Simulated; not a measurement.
Excited configurations of Fr LXVII: one electron is placed in a higher orbital outside [Ar] 3d2. The ground configuration is [Ar] 3d3. Calculated with a radial shooting solver on a logarithmic mesh with Libxc functionals: Dirac Kohn-Sham, PBE, spin-unpolarised, spherical densities, point nucleus; open shells fill j = l - 1/2 first. Excitation = E - E(ground); binding = E(ion) - E, where the ion is the core of charge +67; n* = 67/sqrt(2 binding) in atomic units. These energies are relativistic, and a one-electron ion of charge +67 with no core already has n* below n in this formula (Dirac formula, point nucleus: 4s1/2 3.895, 4d3/2 3.962, 5p1/2 4.891, 6s1/2 5.888, 6p1/2 5.888, 6d3/2 5.954, 7s1/2 6.885, 7p1/2 6.885, 7d3/2 6.952, 7f5/2 6.973). The quantum defect is therefore taken as that value minus n*, so that it holds no relativistic shift of the bare ion.

outer orbital  excitation (eV)  binding (eV)     n*  quantum defect  eigenvalue (eV)
4s1/2                   2966.9        4714.6  3.599           0.296          -4675.2
4d3/2                   3517.5        4163.9  3.830           0.132          -4123.5
5p1/2                   4846.8        2834.7  4.642           0.249          -2814.0
6s1/2                   5729.0        1952.4  5.593           0.295          -1938.9
6p1/2                   5760.6        1920.8  5.639           0.249          -1907.0
6d3/2                   5880.7        1800.8  5.824           0.131          -1787.2
7s1/2                   6274.6        1406.8  6.589           0.296          -1397.4
7p1/2                   6294.1        1387.3  6.635           0.250          -1377.9
7d3/2                   6368.1        1313.3  6.820           0.133          -1304.1
7f5/2                   6401.3        1280.1  6.907           0.065          -1270.7

The Delta-SCF ionisation energy is 7681.4 eV (NIST Atomic Spectra Database: 7670 eV, theoretical). Self-interaction in the functional shifts the binding energies and quantum defects, so they are the method's values and not measured ones. Spin polarisation and multiplet splitting are left out, so open shells lie too high by an amount that depends on their filling.

Beside tabulated values, note that spin-unpolarised runs miss the spin-polarisation part of the exchange energy of open shells.

Run times: 12 timed runs behind this needed 0.06 to 0.07 s of wall time each (median 0.06 s), on one thread (processor not recorded).
